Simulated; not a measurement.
Cost and result for the atomization energy of C4H8O2Si (`C#C[SiH](OC)OC`) (15 atoms, 14 bonds).

```tsv
atom	x (Å)	y (Å)	z (Å)
C1	-0.2274	2.4206	1.2199
C2	0.1105	1.5486	0.4572
Si3	0.6175	0.2320	-0.7142
O4	-0.6805	-0.7119	-1.0041
C5	-1.9872	-0.2652	-1.2801
O6	1.8002	-0.6814	-0.0838
C7	1.6990	-1.3832	1.1372
H8	-0.5206	3.1933	1.8937
H9	1.1640	0.8391	-1.9435
H10	-2.6585	-1.1238	-1.2280
H11	-2.0540	0.1669	-2.2843
H12	-2.3163	0.4842	-0.5527
H13	0.9579	-2.1846	1.0681
H14	2.6738	-1.8210	1.3563
H15	1.4218	-0.7135	1.9583
```

Charge 0, multiplicity 1. All single points use the PBE0-D4/def2-TZVP geometry. It is one conformer, not always the lowest. Program: an electronic-structure code. All runs use 2 threads of an AMD EPYC 7R13 on a shared host and a share of an NVIDIA H100 80 GB. Times are those of one run each, without the atoms' runs, and a repeat can differ threefold. Electronic energies, without spin–orbit coupling; frozen cores. CCSD(T)/CBS adds CCSD(T) − MP2 in def2-TZVPP to the MP2 limit, and its time is that of the two runs behind it. T1 = 0.012. B3LYP takes the VWN-RPA correlation (the form of Gaussian; ORCA's B3LYP/G).

CCSD(T)/CBS is a level of theory with its own doubt, some kJ/mol a heavy atom from the limit and from the frozen cores, so smaller differences don't rank the functionals.

```csv
level,functions,wall time
PBE-D4/def2-TZVPP (with forces),340,2.6 s
r2SCAN-D4/def2-TZVPP (with forces),340,3.3 s
PBE0-D4/def2-TZVPP,340,3.6 s
B2PLYP/def2-TZVPP,340,4.3 s
ωB97M-V/def2-TZVPP (with forces),340,4.5 s
B3LYP-D4/def2-TZVPP (with forces),340,4.7 s
MP2/def2-QZVPP,652,6 s
ωB97X-V/def2-TZVPP,340,6.5 s
CCSD(T)/def2-TZVPP,340,12 s
CCSD(T)/CBS(def2),–,18 s
```

(1) What atomization energy does each give, and how far from CCSD(T)/CBS? (Estimate.)

Results:

(1) Computed: 
| level | atomization (kJ/mol) | difference from CCSD(T)/CBS | per bond |
| --- | --- | --- | --- |
| PBE-D4/def2-TZVPP (with forces) | 6270.5 | 111.8 | 8.0 |
| r2SCAN-D4/def2-TZVPP (with forces) | 6159.3 | 0.6 | 0.0 |
| PBE0-D4/def2-TZVPP | 6146.9 | -11.8 | -0.8 |
| B2PLYP/def2-TZVPP | 6097.1 | -61.6 | -4.4 |
| ωB97M-V/def2-TZVPP (with forces) | 6166.4 | 7.7 | 0.6 |
| B3LYP-D4/def2-TZVPP (with forces) | 6145.7 | -13.0 | -0.9 |
| MP2/def2-QZVPP | 6229.9 | 71.2 | 5.1 |
| ωB97X-V/def2-TZVPP | 6153.1 | -5.6 | -0.4 |
| CCSD(T)/def2-TZVPP | 5997.0 | -161.7 | -11.5 |
| CCSD(T)/CBS(def2) | 6158.7 | 0.0 | 0.0 |

In def2-TZVPP, CCSD(T) changes the Hartree–Fock value by +1513.0 kJ/mol (the triples alone add +96.8 kJ/mol) and MP2 changes it by +1649.4 kJ/mol; breaking electron pairs costs correlation energy, which Hartree–Fock lacks. The D4 term adds +52.1 kJ/mol with B3LYP and +28.0 kJ/mol with PBE0; it sums over pairs of atoms, weighted by their polarisabilities, and B3LYP, whose exchange is more repulsive, gets the larger term. From PBE to PBE0 (25 % exact exchange), in def2-TZVPP and without D4, the atomization energy moves by −118.9 kJ/mol: exact exchange takes away binding that semilocal exchange gives to molecules.
